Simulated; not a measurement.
Species: technetium atom, Tc, charge 0, multiplicity 6.

Basis-set convergence of Hartree-Fock and MP2 correlation energies (hartree) with the program. Frozen core in correlated methods unless marked; unrestricted references for open shells; no spin-orbit coupling. The frozen core is the preceding noble-gas configuration, with the filled d and f shells of earlier blocks. Elements after Kr use the def2 effective core potentials (scalar-relativistic).

```csv
basis,functions,E(HF),"E(corr, MP2)"
def2-SVPD,34,-80.09143,-0.08632
def2-TZVPPD,56,-80.11272,-0.11956
def2-QZVPPD,88,-80.11355,-0.12785
```

Task: Extrapolate the correlation energy of the two largest sets (X = 3 and 4) as X^-3.

Result: E(corr) = (64·(-0.12785) - 27·(-0.11956))/37 = -0.1339 Eh, an estimate of the basis-set limit. The largest set recovers 95.5 % of it.
